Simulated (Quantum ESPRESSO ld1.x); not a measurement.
All-electron atom: the polonium ion Po10+ in [Xe] 4f14 5d6. Method: Dirac Kohn-Sham, BLYP, spin-unpolarised, spherical densities, point nucleus; open shells are shared between the two j in proportion to 2j + 1; computed with ld1.x of Quantum ESPRESSO 7.5.

Spin-orbit splittings of the eigenvalues, e(l+1/2) - e(l-1/2), with zeta = 2 splitting/(2l+1) and mean radii in bohr:

| shell | occ. | splitting (eV) | zeta (eV) | <r> j=l-1/2 | <r> j=l+1/2 |
|---|---|---|---|---|---|
| 2p | 6 | 2458 | 1639 | 0.05290 | 0.06208 |
| 3p | 6 | 552.4 | 368.2 | 0.1587 | 0.1754 |
| 3d | 10 | 116.6 | 46.65 | 0.1521 | 0.1571 |
| 4p | 6 | 137.3 | 91.53 | 0.3701 | 0.4049 |
| 4d | 10 | 25.65 | 10.26 | 0.4072 | 0.4182 |
| 4f | 14 | 6.036 | 1.724 | 0.4236 | 0.4294 |
| 5p | 6 | 29.37 | 19.58 | 0.8360 | 0.9102 |
| 5d | 6 | 4.429 | 1.772 | 1.035 | 1.059 |
| 6p | 0 | 7.922 | 5.281 | 1.709 | 1.823 |

Run time: the calculation behind this took 1.5 s of wall time on one thread (processor not recorded).
